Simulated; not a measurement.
Isolated molecules relaxed with PBE0-D4/def2-TZVP; ΔE leaves out vibrations. CBS: MP2 limit from def2 TZ/QZ plus the TZ coupled-cluster correction, frozen cores. This one scheme is used for every species. Functionals use def2-TZVPP. One conformer a species, not always the lowest.

Consider the ligand exchange at a B–O bond: `FB(Cl)O[SiH3]` + `OC(F)(F)F` → `FB(Cl)OC(F)(F)F` + `O[SiH3]`.

```
       level  ΔE (kJ/mol)
      PBE-D4         30.5
CAM-B3LYP-D4         32.7
     ωB97M-V         30.5
MP2/def2-SVP         36.2
```

**Question.** What does CCSD(T)/CBS give? (Best estimate.)

**Answer.** The calculation gave: +30.8 kJ/mol. The listed levels differ from it by -0.3, 1.9, -0.3, 5.4 kJ/mol.

Largest T1 diagnostic among the species: 0.012.

Leaving LDA and LC-ωPBE aside and taking each functional with its dispersion term where it has one, the values, not all of them listed here, spread over 6.9 kJ/mol, from B97M-V to BHLYP-D4. In def2-TZVPP, CCSD(T) changes the Hartree–Fock value by −6.6 kJ/mol (the triples alone add −1.0 kJ/mol) and MP2 changes it by −6.0 kJ/mol. At CCSD(T), def2-SVP lies +4.6 kJ/mol from the extrapolated value and def2-TZVPP −0.4 kJ/mol.

CCSD(T)/CBS has its own doubt, a few kJ/mol and more with outer-core shells, so smaller differences from it don't rank the levels.

Wall-clock times of runs on species here (6 to 8 atoms): CCSD(T)/def2-SVP single point (4 runs), 0.4 to 6.5 s each on 2 threads, plus one NVIDIA H100 GPU for one of the runs; PBE0-D4/def2-TZVP vibrational analysis (4 runs), 22 s to 3.7 min each on 2 threads, plus one NVIDIA H100 GPU for one of the runs. The processor was AMD EPYC 7R13 (where recorded). Some hosts and some GPUs were shared, and the program was a development build.
